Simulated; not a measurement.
Values are calculated unless marked as measured or tabulated.
Effect of the nuclear size on neutral seaborgium, [Rn] 5f14 6d4 7s2. Level of theory: Dirac Kohn-Sham, exchange-only LDA, spin-unpolarised, spherical densities, finite nucleus; open shells are shared between the two j in proportion to 2j + 1; Fermi nuclear charge, rms radius 5.97 fm (a radial shooting solver on a logarithmic mesh with Libxc functionals). The rms radius is varied about that value; shifts are against it.

| rms radius (fm) | total energy shift (eV) | density at nucleus (e/bohr^3) | 1s1/2 shift (meV) | 2s1/2 shift (meV) | 6s1/2 shift (meV) | 6p1/2 shift (meV) | 7s1/2 shift (meV) | 6d5/2 shift (meV) | 7p1/2 (empty) shift (meV) |
|---|---|---|---|---|---|---|---|---|---|
| 4.821 | -521 | 2.423e+07 | -191000 | -37800 | -155 | -11.1 | -13.0 | 5.90 | 1.24 |
| 5.4057 | -258 | 2.211e+07 | -94600 | -18700 | -76.7 | -5.50 | -6.41 | 2.92 | 0.612 |
| 5.9666 | 0 | 2.043e+07 | 0.000 | 0.000 | 0.000 | 0.000 | 0.000 | 0.000 | 0.000 |
| 6.4857 | 243 | 1.911e+07 | 89300 | 17600 | 72.2 | 5.23 | 6.03 | -2.76 | -0.576 |
| 6.8377 | 410 | 1.831e+07 | 151000 | 29800 | 122 | 8.85 | 10.2 | -4.65 | -0.971 |

Slopes of the eigenvalues against <r^2> in GHz/fm^2, as finite differences over the two radii next to the reference (eigenvalue slopes, not the field-shift constants of lines): 1s1/2 3460000, 2s1/2 685000, 6s1/2 2800, 6p1/2 202, 7s1/2 234, 6d5/2 -107, 7p1/2 (empty) -22.4.

Run times: 5 timed runs behind this took 0.2 to 0.21 s of wall time each (median 0.2 s), on one thread (processor not recorded).
